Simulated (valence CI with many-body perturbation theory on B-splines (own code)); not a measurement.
E1 transitions of Ts LXXXVI

Method: relativistic CI+MBPT: four valence electrons over a frozen Dirac-Fock core [Ar] 3d10, a basis of 11 s, 11 p, 10 d, 8 f, 5 g, 2 h functions for each j, with the one-electron correlation potential Σ1 (screened to all orders), the two-electron term Σ2, the three-electron term Σ3, Breit, model QED; selected single and double excitations, second order for the rest, scaled by the run's own slope (own B-spline code, finite nucleus).

No measured spectrum was set against this ion. As an estimate, large intervals hold to a few tenths of a per cent, small ones and those within an open d or f shell to about a per cent. Among the levels kept, up to 350 cm⁻¹ of a level comes from second order outside the variational space, and about a tenth of that is noise between levels of different J, which matters for small intervals. The list stops below the first excitations out of the core. The start configuration was taken from a lighter ion of the sequence.

Lines 101 to 150 of 580 in falling wavelength, among levels below 3441.4 eV, chosen from the strongest by gf and those to the six lowest levels. Wavelengths and rates use the calculated energies. Electric multipoles are in the length gauge with retardation, E1 and E2 with the static RPA response of the core. Weak lines are less certain than strong ones. Lines between different terms over intervals too small for the method are left out, as are lines whose strength nearly cancels. The highest levels of a list are the least certain.

Levels are named by their leading jj configuration (3d3/2^4 stands for four electrons in 3d with j = 3/2), which in mixed levels can hold well under half, so a name can repeat and another be missing. Letters in brackets count levels of one name in rising energy.

```csv
λ vac (nm),Upper,Lower,A (s⁻¹),log gf,Branch %
5.058,(4s 4p1/2 4p3/2 4d5/2) J=4 [c],(4s^2 4p3/2 4d5/2) J=4,3.01e+10,-0.98,0.1
5.050,(4s 4p1/2 4p3/2 4d3/2) J=2 [d],(4s^2 4p3/2 4d3/2) J=3,8.89e+10,-0.77,0.1
5.033,(4s 4p1/2 4p3/2 4d3/2) J=1 [d],(4s^2 4p3/2 4d3/2) J=2,6.42e+10,-1.14,0.1
5.033,(4p1/2^2 4p3/2^2) J=2,(4s 4p1/2 4p3/2^2) J=3,1.53e+11,-0.54,0.3
5.032,(4s 4p1/2^2 4p3/2) J=1,(4s^2 4p1/2 4p3/2) J=1,3.98e+10,-1.34,0.1
5.018,(4s 4p1/2 4p3/2 4d3/2) J=0 [b],(4s^2 4p3/2 4d3/2) J=1,8.61e+10,-1.49,0.1
5.007,(4s 4p1/2 4p3/2 4d5/2) J=1 [c],(4s^2 4p3/2 4d5/2) J=2,7.69e+09,-2.06,0.0
4.979,(4s 4p1/2 4d3/2^2) J=2 [a],(4s 4p1/2 4p3/2 4d3/2) J=2 [d],7.25e+09,-1.87,0.0
4.966,(4p1/2^2 4p3/2 4d3/2) J=3,(4s 4p1/2 4p3/2 4d3/2) J=4,1.70e+11,-0.36,0.4
4.958,(4s 4p1/2 4p3/2 4d5/2) J=2 [c],(4s^2 4p3/2 4d5/2) J=2,6.26e+09,-1.94,0.0
4.941,(4s 4p1/2 4d3/2^2) J=2 [a],(4s 4p1/2 4p3/2 4d3/2) J=1 [d],6.68e+09,-1.91,0.0
4.925,(4s 4p1/2 4p3/2 4d5/2) J=3 [d],(4s^2 4p3/2 4d5/2) J=2,6.42e+09,-1.79,0.0
4.894,(4p1/2^2 4p3/2 4d3/2) J=2,(4s 4p1/2 4p3/2 4d3/2) J=3 [a],1.14e+11,-0.69,0.6
4.870,(4s 4p1/2 4p3/2 4d5/2) J=2 [d],(4s^2 4p3/2 4d5/2) J=2,2.03e+09,-2.44,0.0
4.787,(4p1/2^2 4p3/2 4d3/2) J=2,(4s 4p1/2 4p3/2 4d3/2) J=2 [a],2.00e+09,-2.46,0.0
4.770,(4p1/2^2 4p3/2 4d3/2) J=2,(4s 4p1/2 4p3/2 4d3/2) J=1 [a],2.18e+10,-1.43,0.1
4.717,(4s 4p1/2 4p3/2 4d3/2) J=1 [a],(4s 4p1/2 4p3/2^2) J=1 [b],2.78e+09,-2.56,0.2
4.710,(4s 4p1/2 4p3/2 4d3/2) J=0 [a],(4s 4p1/2 4p3/2^2) J=1 [b],8.24e+09,-2.56,0.1
4.684,(4p1/2^2 4p3/2^2) J=2,(4s 4p1/2 4p3/2^2) J=2 [a],4.91e+10,-1.09,0.1
4.661,(4s 4p1/2 4p3/2 4d3/2) J=1 [a],(4s 4p1/2 4p3/2^2) J=2 [b],6.43e+09,-2.20,0.4
4.653,(4s 4p1/2 4p3/2 4d3/2) J=1 [a],(4s 4p1/2 4p3/2^2) J=1 [a],2.85e+09,-2.56,0.2
4.647,(4p1/2^2 4p3/2 4d3/2) J=0,(4s 4p1/2 4p3/2 4d3/2) J=1 [a],1.20e+11,-1.41,0.5
4.645,(4s 4p1/2 4p3/2 4d3/2) J=0 [a],(4s 4p1/2 4p3/2^2) J=1 [a],9.57e+10,-1.51,1.6
4.645,(4s 4p1/2 4p3/2 4d3/2) J=2 [a],(4s 4p1/2 4p3/2^2) J=2 [b],1.61e+10,-1.59,0.2
4.637,(4s 4p1/2 4p3/2 4d3/2) J=2 [a],(4s 4p1/2 4p3/2^2) J=1 [a],1.85e+10,-1.53,0.2
4.628,(4s 4p1/2 4d3/2^2) J=3,(4s 4p1/2 4p3/2 4d3/2) J=2 [d],4.57e+09,-1.99,0.0
4.577,(4p1/2^2 4p3/2 4d3/2) J=1,(4s 4p1/2 4p3/2 4d3/2) J=2 [a],1.07e+11,-0.99,0.4
4.569,(4p1/2^2 4p3/2 4d3/2) J=1,(4s 4p1/2 4p3/2 4d3/2) J=0 [a],3.81e+10,-1.45,0.1
4.558,(4p1/2^2 4p3/2 4d3/2) J=3,(4s 4p1/2 4p3/2 4d3/2) J=2 [a],1.37e+10,-1.52,0.0
4.548,(4s 4p1/2 4p3/2 4d3/2) J=3 [a],(4s 4p1/2 4p3/2^2) J=2 [b],1.54e+10,-1.48,0.6
4.506,(4s 4p1/2 4d3/2^2) J=2 [a],(4s 4p1/2 4p3/2 4d3/2) J=3 [c],4.31e+09,-2.18,0.0
4.503,(4s 4p1/2 4d3/2^2) J=2 [a],(4s 4p1/2 4p3/2 4d3/2) J=1 [c],1.01e+10,-1.81,0.0
4.485,(4s 4p1/2 4d3/2^2) J=2 [a],(4s 4p1/2 4p3/2 4d3/2) J=2 [c],4.53e+09,-2.17,0.0
4.433,(4s 4p1/2 4d3/2^2) J=2 [a],(4s 4p1/2 4p3/2 4d3/2) J=1 [b],1.89e+09,-2.55,0.0
4.392,(4s 4p1/2 4d3/2^2) J=2 [a],(4s 4p1/2 4p3/2 4d3/2) J=3 [b],4.25e+10,-1.21,0.2
4.378,(4s 4p1/2 4p3/2 4d3/2) J=1 [a],(4s 4p1/2 4p3/2^2) J=0,2.96e+10,-1.59,2.0
4.324,(4s 4p1/2 4d3/2^2) J=2 [a],(4s 4p1/2 4p3/2 4d3/2) J=2 [b],2.71e+10,-1.42,0.1
4.306,(4s 4p1/2 4d3/2^2) J=0,(4s 4p1/2 4p3/2 4d3/2) J=1 [d],6.87e+10,-1.72,0.1
4.247,(4s 4p1/2^2 4d3/2) J=1,(4s 4p1/2^2 4p3/2) J=1,8.02e+10,-1.19,38.4
4.233,(4s 4p1/2 4p3/2 4d3/2) J=2 [a],(4s 4p1/2 4p3/2^2) J=3,6.31e+10,-1.07,0.6
4.217,(4s 4p1/2 4d3/2^2) J=3,(4s 4p1/2 4p3/2 4d3/2) J=3 [c],1.01e+10,-1.72,0.0
4.198,(4s 4p1/2 4d3/2^2) J=3,(4s 4p1/2 4p3/2 4d3/2) J=2 [c],2.02e+10,-1.43,0.1
4.185,(4s 4p1/2 4d3/2^2) J=1 [b],(4s 4p1/2 4p3/2 4d3/2) J=0 [b],4.46e+10,-1.45,0.0
4.171,(4s 4p1/2 4d3/2^2) J=1 [a],(4s 4p1/2 4p3/2 4d3/2) J=2 [d],2.46e+10,-1.72,0.0
4.152,(4s 4p1/2 4p3/2 4d3/2) J=3 [a],(4s 4p1/2 4p3/2^2) J=3,2.81e+10,-1.29,1.1
4.144,(4s 4p1/2 4d3/2^2) J=1 [a],(4s 4p1/2 4p3/2 4d3/2) J=1 [d],7.57e+09,-2.23,0.0
4.141,(4s 4p1/2 4d3/2^2) J=1 [b],(4s 4p1/2 4p3/2 4d3/2) J=2 [d],5.02e+10,-1.41,0.1
4.131,(4s 4p1/2^2 4d3/2) J=2,(4s 4p1/2^2 4p3/2) J=1,1.72e+10,-1.66,7.4
4.116,(4s 4p1/2 4d3/2^2) J=3,(4s 4p1/2 4p3/2 4d3/2) J=3 [b],2.25e+10,-1.40,0.1
4.115,(4p1/2^2 4p3/2 4d3/2) J=1,(4p1/2^2 4p3/2^2) J=0,4.30e+10,-1.48,0.1
```

(1) How does gf follow from A for the line at 4.247 nm?

Answers

(1) gf = 1.4992 × (2J+1)_upper × A / σ², with σ = 2354388 cm⁻¹ and 2J+1 = 3: gf = 0.0650.

Cost: the run behind this took 70 s on one thread of AMD EPYC 9R45 (Zen 5). The host was shared with other jobs, which can slow a run.
